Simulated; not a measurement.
A set of 12 reactions (group exchange), with CCSD(T)/CBS values in kJ/mol:

```csv
reaction,ΔE
`[AlH2][NH][SiH2]Cl` + `C/C=C(\N)Cl` → `N/C(Cl)=[CH]/[AlH2]` + `CN[SiH2]Cl`,123.0
`F[BH][SnH2][SiH3]` + `C[CH2][AlH2]` → `FBC[CH2][AlH2]` + `[SiH3][SnH3]`,-19.5
`O=C([SiH3])S` + `C=C[SiH3]` → `C=C[SiH2]C(=O)S` + SiH₄,-7.0
`[CH3][GeH2][O]C=S` + `C#N` → `[CH3][GeH2][C]#N` + `OC=S`,7.9
`N[SiH]([SiH3])Cl` + `CC(=N)CI` → `N=C([SiH3])CI` + `C[SiH](N)Cl`,-16.3
`FBC[SiH3]` + `C=C[SiH](F)F` → `F[SiH](F)/C=C\[SiH3]` + `CBF`,18.5
`C[Se]B(C)F` + CH₃NH₂ → `C[Se]CN` + `CBF`,96.5
`C=C([SeH])CN` + `[NH2][Ti]([OH])([F])[F]` → `[OH][Ti]([F])([F])[SeH]` + `C=C(N)CN`,-28.6
`BNC` + `CC(=S)C(C)F` → `CBNC` + `CC(=S)CF`,-22.3
`N#C[Si](F)(F)F` + CH₄ → `C[Si](F)(F)C#N` + H–F,131.8
`[CH3][Ge]([CH3])([F])[Cl]` + `CCC(C)CO` → `[CH3][Ge]([OH])([F])[Cl]` + `CCC(C)CC`,-82.8
`[AlH2][InH][Cl]` + `CNC(C)C` → `CC(C)[NH][InH][Cl]` + `[CH3][AlH2]`,-47.1
```

Isolated molecules relaxed with PBE0-D4/def2-TZVP; ΔE leaves out vibrations. CCSD(T)/CBS is the MP2 limit (def2-TZVPP, def2-QZVPP) plus CCSD(T) − MP2 in def2-TZVPP, frozen cores. This one scheme is used for every species. Double bonds are as drawn, so ΔE can hold a change between cis and trans. Functionals use def2-TZVPP. def2 core potentials past Kr. For Ge, I, In, Se, Sn, Ti outer-core shells are correlated without core-valence functions, which leaves a few kJ/mol of doubt a bond. Scalar relativity is left out up to krypton. One conformer a species, not always the lowest.

Q: Give the mean, mean absolute and largest difference (level minus CCSD(T)/CBS, kJ/mol) for: PBE-D4, r2SCAN-D4, ωB97X-V, ωB97M-V, B2PLYP, PBE, r2SCAN, PBE0, HF/def2-TZVPP, CCSD(T)/def2-TZVPP, HF/def2-QZVPP, MP2/def2-QZVPP, SCS-MP2/def2-QZVPP, HF/CBS(def2). (An estimate is asked.)

A: the program gave:
```json
{"level": "PBE-D4", "mean": "-1.5", "mean absolute": "7.9", "largest": "18.8"}
{"level": "r2SCAN-D4", "mean": "-1.5", "mean absolute": "5.0", "largest": "-15.6"}
{"level": "ωB97X-V", "mean": "-0.1", "mean absolute": "3.3", "largest": "10.7"}
{"level": "ωB97M-V", "mean": "-1.5", "mean absolute": "3.2", "largest": "7.1"}
{"level": "B2PLYP", "mean": "-0.3", "mean absolute": "3.6", "largest": "-11.1"}
{"level": "PBE", "mean": "-0.8", "mean absolute": "8.6", "largest": "21.7"}
{"level": "r2SCAN", "mean": "-1.4", "mean absolute": "5.3", "largest": "-16.1"}
{"level": "PBE0", "mean": "-0.3", "mean absolute": "7.9", "largest": "23.3"}
{"level": "HF/def2-TZVPP", "mean": "3.2", "mean absolute": "6.7", "largest": "26.1"}
{"level": "CCSD(T)/def2-TZVPP", "mean": "0.1", "mean absolute": "1.3", "largest": "4.2"}
{"level": "HF/def2-QZVPP", "mean": "3.3", "mean absolute": "7.0", "largest": "24.7"}
{"level": "MP2/def2-QZVPP", "mean": "-1.7", "mean absolute": "2.6", "largest": "-8.4"}
{"level": "SCS-MP2/def2-QZVPP", "mean": "-0.2", "mean absolute": "2.3", "largest": "6.7"}
{"level": "HF/CBS(def2)", "mean": "3.3", "mean absolute": "7.0", "largest": "24.5"}
```

The largest T1 diagnostic in the set is 0.024, for `[NH2][Ti]([OH])([F])[F]` (customary mark 0.02).

CCSD(T)/CBS is a level of theory with its own doubt, and the functionals carry their triple-zeta basis error, so these figures describe this set and don't rank the functionals.

Wall-clock times of runs on species here (2 to 20 atoms): PBE-D4/def2-TZVPP single point (47 runs), 0.2 to 7 s each on 2 to 4 threads, plus one NVIDIA H100 GPU for 5 of the runs; r2SCAN-D4/def2-TZVPP single point (47 runs), 0.5 to 10 s each on 2 to 4 threads, plus one NVIDIA H100 GPU for 5 of the runs; wB97X-V/def2-TZVPP single point (47 runs), 0.4 to 15 s each on 2 to 4 threads, plus one NVIDIA H100 GPU for 5 of the runs; CCSD(T)/def2-QZVPP single point (7 runs), 0.75 s to 6.2 min each on 2 threads, plus one NVIDIA H100 GPU for one of the runs; PBE0-D4/def2-TZVP relaxation (47 runs), 0.76 to 98 s each on 2 to 4 threads, plus one NVIDIA H100 GPU for 9 of the runs; PBE0-D4/def2-TZVP vibrational analysis (32 runs), 1.2 s to 5.4 min each on 2 to 4 threads, plus one NVIDIA H100 GPU for 2 of the runs. They ran on various AMD EPYC, Arm Neoverse and Intel Xeon processors (where recorded). Some hosts and some GPUs were shared with other jobs. The program was a development build.
